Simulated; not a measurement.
The phosphorus ion P2+, 13 electrons, occupied as [Ne] 3s2 3p1 (the NIST ground configuration). Calculated with a radial shooting solver on a logarithmic mesh with Libxc functionals: Dirac Kohn-Sham, PBEsol, spin-unpolarised, spherical densities, point nucleus; open shells are shared between the two j in proportion to 2j + 1; speed of light set to 274.072 atomic units (2 times the physical value, a model run).

Normalised radial functions P(r) = r R(r) (large component), r in bohr:

r,2p3/2
0.00539,0.0030
0.006853,0.0048
0.008781,0.0077
0.01116,0.0123
0.01419,0.0194
0.01804,0.0304
0.02293,0.0475
0.02916,0.0733
0.03706,0.1118
0.04712,0.1681
0.06038,0.2512
0.07676,0.3621
0.09758,0.5074
0.124,0.6866
0.1577,0.8909
0.2005,1.0985
0.2548,1.2744
0.324,1.3735
0.4151,1.3537
0.5278,1.2015
0.6709,0.9428
0.8529,0.6379
1.084,0.3610
1.378,0.1650
1.752,0.0576
2.228,0.0143
2.854,0.0021
3.629,0.0002
4.613,0.0000
5.864,0.0000

2p3/2: eigenvalue -147.83 eV, 0 radial nodes, <r> = 0.485 bohr, 90 % of the charge inside 0.811 bohr.

The calculation behind this took 0.06 s of wall time on one thread (processor not recorded).
